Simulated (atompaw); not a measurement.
Logarithmic derivatives: cerium, PAW (atompaw)

Ce (Z = 58), PAW, made with atompaw 4.2.0.5 (PBEsol, scalar-relativistic). Core [Kr], reference 4d10 4f0 5s2 5p6 5d2 6s2 6p0. Waves: 5s (bound): rc 2.75 bohr; 6s (bound): rc 2.75 bohr; 5p (bound): rc 2.55 bohr; 6p (bound, empty): rc 2.75 bohr; 4d (bound): rc 0.85 bohr; 5d (bound): rc 1.10 bohr; 4f (bound, empty): rc 1.85 bohr; 4f channel at -0.35 Ry: rc 1.85 bohr. Local part: troulliermartins scheme with l = 4 at -0.5 Ry, radius 2.25 bohr. Core correction: smooth core density matched at 2.40 bohr. Augmentation charge: besselshape compensation charge, radius 2.50 bohr; PAW radius 2.75 bohr; waves and projectors: custom polynom gramschmidtortho.

The phase is arctan(r·u′/u) with u = r·R(r), unwrapped; energies in Ry, scanned from -11 to 5 Ry. A pole is an energy at which the radial function vanishes at the test radius. The pseudo phase is shifted by a multiple of π to meet the all-electron one at the reference energy, and phase errors are pseudo minus all-electron; the curves can meet again beyond the range given. Levels narrower than the energy grid can be missing from the lists of poles.

```
channel  radius (bohr)  reference energy (Ry)  poles, all-electron  poles, pseudo  unbroken range about the reference energy with phases within 0.05 rad  phase error 1 Ry above the reference energy (rad)
      s           2.76                  -0.30          -3.08, 3.76    -3.08, 3.29                                                              below 3.6                                             -0.009
      p           2.76                  -0.10                -1.56    -1.56, 3.97                                                              below 1.4                                             -0.006
      d           2.76                  -0.30                 0.74           0.74                                                        the whole range                                             +0.000
      f           2.76                  -0.84          -0.79, 3.64    -0.79, 4.06                                                              below 1.4                                             +0.000
```

Phases in the f channel:

| E (Ry) | all-electron | pseudo |
| --- | --- | --- |
| -11.00 | 1.464 | 1.464 |
| -10.76 | 1.462 | 1.463 |
| -10.52 | 1.461 | 1.461 |
| -10.28 | 1.460 | 1.460 |
| -10.04 | 1.459 | 1.459 |
| -9.80 | 1.458 | 1.458 |
| -9.56 | 1.456 | 1.456 |
| -9.32 | 1.455 | 1.455 |
| -9.08 | 1.453 | 1.454 |
| -8.84 | 1.452 | 1.452 |
| -8.60 | 1.450 | 1.450 |
| -8.36 | 1.449 | 1.449 |
| -8.12 | 1.447 | 1.447 |
| -7.88 | 1.445 | 1.445 |
| -7.64 | 1.443 | 1.444 |
| -7.40 | 1.441 | 1.442 |
| -7.16 | 1.439 | 1.440 |
| -6.92 | 1.437 | 1.437 |
| -6.68 | 1.435 | 1.435 |
| -6.44 | 1.433 | 1.433 |
| -6.20 | 1.430 | 1.430 |
| -5.96 | 1.428 | 1.428 |
| -5.72 | 1.425 | 1.425 |
| -5.48 | 1.422 | 1.422 |
| -5.24 | 1.419 | 1.419 |
| -5.00 | 1.415 | 1.416 |
| -4.76 | 1.412 | 1.412 |
| -4.52 | 1.408 | 1.408 |
| -4.28 | 1.404 | 1.404 |
| -4.04 | 1.400 | 1.400 |
| -3.80 | 1.395 | 1.395 |
| -3.56 | 1.389 | 1.390 |
| -3.32 | 1.384 | 1.384 |
| -3.08 | 1.377 | 1.377 |
| -2.84 | 1.370 | 1.370 |
| -2.60 | 1.362 | 1.362 |
| -2.36 | 1.352 | 1.353 |
| -2.12 | 1.341 | 1.341 |
| -1.88 | 1.328 | 1.328 |
| -1.64 | 1.310 | 1.310 |
| -1.40 | 1.284 | 1.284 |
| -1.16 | 1.231 | 1.231 |
| -0.92 | 0.780 | 0.780 |
| -0.68 | -1.740 | -1.740 |
| -0.44 | -1.829 | -1.829 |
| -0.20 | -1.878 | -1.878 |
| 0.04 | -1.925 | -1.925 |
| 0.28 | -1.981 | -1.981 |
| 0.52 | -2.057 | -2.055 |
| 0.76 | -2.169 | -2.165 |
| 1.00 | -2.352 | -2.341 |
| 1.24 | -2.680 | -2.649 |
| 1.48 | -3.225 | -3.156 |
| 1.72 | -3.793 | -3.715 |
| 1.96 | -4.148 | -4.087 |
| 2.20 | -4.346 | -4.298 |
| 2.44 | -4.466 | -4.424 |
| 2.68 | -4.545 | -4.507 |
| 2.92 | -4.602 | -4.565 |
| 3.16 | -4.646 | -4.609 |
| 3.40 | -4.681 | -4.644 |
| 3.64 | -4.712 | -4.672 |
| 3.88 | -4.740 | -4.696 |
| 4.12 | -4.766 | -4.717 |
| 4.36 | -4.792 | -4.736 |
| 4.60 | -4.819 | -4.754 |
| 4.84 | -4.848 | -4.771 |

Timing: the atompaw run behind this needed 12 s on one thread (processor not recorded).
